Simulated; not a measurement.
Consider the formal exchange of groups at the Si–N bond: `N[Si]1(F)CS1` + CH₄ → `C[Si]1(F)CS1` + NH₃.

Program: an electronic-structure code. Geometries: PBE0-D4/def2-TZVP. ΔE: electronic, gas phase. CBS: MP2 limit from def2 TZ/QZ plus the TZ coupled-cluster correction, frozen cores. This one scheme is used for every species. DFT in def2-TZVPP. B3LYP here is the variant with VWN-RPA as its local correlation; programs differ in this. One conformer a species, not always the lowest.

(1) Is it downhill or uphill in electronic energy at CCSD(T)/CBS, and by how much? (An estimate is asked.)

(2) What do these levels give: PBE-D4, PBE0-D4, B3LYP-D4, r2SCAN, B3LYP, HF/def2-TZVPP, MP2/def2-TZVPP, SCS-MP2/def2-TZVPP, CCSD/def2-TZVPP, CCSD(T)/def2-TZVPP, SCS-MP2/def2-QZVPP, CCSD/CBS(def2)? (An estimate is asked.)

Largest T1 diagnostic among the species: 0.012.

## Answers

(1) The calculation gave: Uphill: ΔE = +14.4 kcal/mol.

(2) Computed: PBE-D4 12.7, PBE0-D4 13.5, B3LYP-D4 15.1, r2SCAN 14.6, B3LYP 15.1, HF/def2-TZVPP 17.4, MP2/def2-TZVPP 14.7, SCS-MP2/def2-TZVPP 15.1, CCSD/def2-TZVPP 14.7, CCSD(T)/def2-TZVPP 14.3, SCS-MP2/def2-QZVPP 15.2, CCSD/CBS(def2) 14.8 kcal/mol.

From PBE to PBE0 (25 % exact exchange), in def2-TZVPP and without D4, ΔE moves by +0.8 kcal/mol. In def2-TZVPP, CCSD(T) changes the Hartree–Fock value by −3.1 kcal/mol (the triples alone add −0.4 kcal/mol) and MP2 changes it by −2.7 kcal/mol.

Wall times of runs on species here (4 to 10 atoms): PBE0-D4/def2-TZVPP single point (4 runs), 0.25 to 3.2 s each; CCSD(T)/def2-TZVPP single point (4 runs), 0.55 s to 2.3 min each. They ran on 2 to 4 threads of various AMD EPYC, Arm Neoverse and Intel Xeon processors (where recorded). Some hosts were shared, so the times are rough. The program was a development build.
